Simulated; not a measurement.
Born–Oppenheimer molecular dynamics of BF3H2 (6 atoms, charge 0, multiplicity 1). It starts at the highest image of a converged band. Of that band: Neighbouring images differ by up to 1.4 eV, so the band resolves the path poorly. A vibrational analysis at the climbing image gives one clearly imaginary mode, 1169i cm⁻¹: a first-order saddle point.

The calculation used RKS PBE0/def2-SVP.

| Item | Value |
| --- | --- |
| ensemble | NVE (velocity Verlet) |
| time step | 0.5 fs |
| steps asked | 200 |
| starting velocities drawn for | 300 K |
| seed | 5150 |

First frame:

```xyz
6
Properties=species:S:1:pos:R:3
B 0.014 -0.274 0.003
F 0.019 0.123 1.557
F 1.149 0.110 -0.558
F -1.144 0.063 -0.542
H 0.039 -1.562 0.378
H 0.034 -0.984 1.297
```

Task: What does the run give?

Result: All steps were run.

```yaml
steps_done: 200
time_covered: 100 fs
mean_temperature_over_the_second_half: 3038 K
spread_of_the_potential_energy_over_the_second_half: 32.8 meV per atom
mean_potential_energy_of_the_second_half_above_the_start: -235.9 meV per atom
```

The conserved energy stayed within 0.24 meV per atom of its start (net change -0.0012 meV per atom), so the integration is sound. The kinetic energy rose, since the run started high on the potential surface and went downhill. It ends in pieces (BF3 + H2), so much of that is their flight and rotation, not heat. A run of 0.1 ps of so small a system gives no equilibrium averages. The orbitals stay closed-shell, which can raise the energy where a bond breaks towards radicals; this wasn't checked here.

Task: What happens to the structure?

Result: Between its relaxed ends the band would form B1–H5, F2–H6 and break B1–F2, H5–H6. These pairs go: B1–H5 1.34 → 9.56 Å, F2–H6 1.14 → 10.06 Å, B1–F2 1.60 → 1.24 Å, H5–H6 1.09 → 0.77 Å. In the last frame they stand as before the step (other bonds may differ from the relaxed reactants and products). It ends as BF3 + H2. Pairs count as bonded within 1.25 times the sum of covalent radii (0.12 Å more for H–H). Another seed would give other details.

Task: How do temperature and energy run in time?

Result: 
```tsv
time (fs)	T (K)	potential energy less start (eV)	conserved less start (meV/atom)
0	300	0.000	0.00
8	128	0.089	0.05
16	726	-0.220	0.09
24	3430	-1.620	-0.21
32	3410	-1.609	-0.11
40	2428	-1.100	0.13
48	3141	-1.469	-0.05
56	3555	-1.684	-0.11
64	2382	-1.076	0.13
72	3036	-1.415	-0.09
80	3762	-1.791	-0.20
88	2416	-1.093	0.07
96	3153	-1.475	-0.04
```

The run took 4.2 min on 1 thread of Arm Neoverse V2, with other jobs on the host, peak memory 0.11 GiB.
